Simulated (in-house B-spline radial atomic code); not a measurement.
Successive ionisation energies of seaborgium; each step leads to the configuration of the next row (after the last: bare). Dirac energy differences include first-order Breit, QED and recoil terms. NIST's values go from ground level to ground level; the uncertainty of those that are theory runs from under 0.1 % in few-electron ions to several per cent in heavy many-electron ones. Computed with an all-electron radial atomic-structure program (B-spline basis): Dirac-Hartree-Fock, jj configuration that fills j = l - 1/2 first, finite nuclei.

For ions that NIST doesn't list, the configuration is carried over from the isoelectronic series.

A number in brackets counts the electrons of a j subshell.

```
   ion               configuration  ionisation energy (eV)  tabulated value (eV)    tabulated kind  computed minus tabulated (eV)  highest orbital  largest mean radius (bohr)
 Sg90+  [Ne] 3s2 3p1/2(2) 3p3/2(2)                 13992.8                 14000  tabulated theory                             -7            3p3/2                     0.12123
 Sg91+  [Ne] 3s2 3p1/2(2) 3p3/2(1)                 14187.8                 14200  tabulated theory                            -12            3p3/2                     0.12082
 Sg92+           [Ne] 3s2 3p1/2(2)                 16586.6                 16600  tabulated theory                            -13            3p1/2                     0.11085
 Sg93+           [Ne] 3s2 3p1/2(1)                 16828.1                 16800  tabulated theory                             28            3p1/2                     0.11053
 Sg94+                    [Ne] 3s2                 17308.4                 17300  tabulated theory                              8            3s1/2                     0.11022
 Sg95+                    [Ne] 3s1                 17531.3                 17500  tabulated theory                             31            3s1/2                     0.10987
 Sg96+                [He] 2s2 2p6                 34487.9                 34500  tabulated theory                            -12            2p3/2                    0.046633
 Sg97+  [He] 2s2 2p1/2(2) 2p3/2(3)                 35008.5                 35000  tabulated theory                              8            2p3/2                    0.046427
 Sg98+  [He] 2s2 2p1/2(2) 2p3/2(2)                 35532.8                 35600  tabulated theory                            -67            2p3/2                    0.046224
 Sg99+  [He] 2s2 2p1/2(2) 2p3/2(1)                 36060.8                 36100  tabulated theory                            -39            2p3/2                    0.046022
Sg100+           [He] 2s2 2p1/2(2)                 44921.4                 44900  tabulated theory                             21            2p1/2                    0.043638
Sg101+           [He] 2s2 2p1/2(1)                 45687.1                 45700  tabulated theory                            -13            2p1/2                    0.043459
Sg102+                    [He] 2s2                 46600.4                 46600  tabulated theory                              0            2s1/2                     0.04328
Sg103+                    [He] 2s1                 47191.0                     -                 -                              -            2s1/2                    0.043124
Sg104+                         1s2                182836.8                182833  tabulated theory                              4            1s1/2                     0.01082
Sg105+                         1s1                185829.1                185835  tabulated theory                             -6            1s1/2                    0.010763
```

(1) Where is the largest jump?

## Answers

(1) From Sg103+ to Sg104+, by a factor of 3.87 (47191 to 182840 eV); the highest orbital goes from 2s1/2 to 1s1/2.

Timing: 16 timed runs behind this took 0.09 to 0.39 s of wall time each (median 0.18 s), on one thread (processor not recorded).
